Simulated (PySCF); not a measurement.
²⁹Si chemical shifts

Theory: GFN2-xTB structure, PBE0/pcSseg-1 with gauge-including orbitals, in PySCF 2.14 (one conformer, one averaged value for each set of equivalent atoms, no solvent model, non-relativistic Hamiltonian).

Shieldings were converted by a linear fit to measured shifts: ²⁹Si (scatter 8.9 ppm rms, 25.8 ppm with the 6 outliers that the fit left out vs TMS, solution or neat liquid). A few per cent of atoms miss by over 2 rms, more outside the fitted compound classes.

Q: Give the ²⁹Si shifts of `CS[Si@@H](C)[C@H]([SiH3])[SiH2]P`, `NC[SiH2]N[SiH3]`, `Cc1nnc(C=O)n1[SiH](C)C`, `NC(=O)[C@@H]1[SiH2]O[SiH2]C1=O`, `CC#C[SiH2]N([SiH3])[SiH2]P`.

A: 
```
                                                      compound                                             environment  δ (ppm)
[CH3:1][S:2][Si@@H:3]([CH3:4])[C@H:5]([SiH3:6])[SiH2:7][PH2:8]                        Si3: silicon bonded to 2 C, S, H     -4.5
[CH3:1][S:2][Si@@H:3]([CH3:4])[C@H:5]([SiH3:6])[SiH2:7][PH2:8]                        Si7: silicon bonded to C, P, 2 H    -45.4
[CH3:1][S:2][Si@@H:3]([CH3:4])[C@H:5]([SiH3:6])[SiH2:7][PH2:8]                           Si6: silicon bonded to C, 3 H    -66.9
                          [NH2:1][CH2:2][SiH2:3][NH:4][SiH3:5]                        Si3: silicon bonded to C, N, 2 H    -36.5
                          [NH2:1][CH2:2][SiH2:3][NH:4][SiH3:5]                           Si5: silicon bonded to N, 3 H    -54.3
                                        Cc1nnc(C=O)n1[SiH](C)C                             silicon bonded to 2 C, N, H    -18.3
[NH2:1][C:2](=[O:3])[C@@H:4]1[SiH2:5][O:6][SiH2:7][C:8]1=[O:9]  Si5: silicon bonded to C, O, 2 H, in a 5-membered ring    -17.4
[NH2:1][C:2](=[O:3])[C@@H:4]1[SiH2:5][O:6][SiH2:7][C:8]1=[O:9]  Si7: silicon bonded to C, O, 2 H, in a 5-membered ring    -40.0
      [CH3:1][C:2]#[C:3][SiH2:4][N:5]([SiH3:6])[SiH2:7][PH2:8]                        Si7: silicon bonded to N, P, 2 H    -28.8
      [CH3:1][C:2]#[C:3][SiH2:4][N:5]([SiH3:6])[SiH2:7][PH2:8]                           Si6: silicon bonded to N, 3 H    -44.6
      [CH3:1][C:2]#[C:3][SiH2:4][N:5]([SiH3:6])[SiH2:7][PH2:8]                        Si4: silicon bonded to C, N, 2 H    -47.7
```

Q: Match the shifts -16.3, -30.0, -75.8 ppm to `C#CC[Si@H](OC=C)C(F)(F)F`, `CCCn1nc([SiH3])c(C=O)n1`, `C[Si@@H](N)P`.

A: -16.3: C[Si@@H](N)P (silicon bonded to C, N, P, H); -30.0: C#CC[Si@H](OC=C)C(F)(F)F (silicon bonded to 2 C, O, H); -75.8: CCCn1nc([SiH3])c(C=O)n1 (silicon bonded to C, 3 H).

Cost: 8 timed runs behind this (PBE0/pcSseg-1 NMR shielding; inputs of 12 to 23 atoms) took 16 s to 3.1 min of wall time each (median 49 s), on one thread of various Arm Neoverse and Intel Xeon processors (where recorded). Some hosts were shared with other jobs.
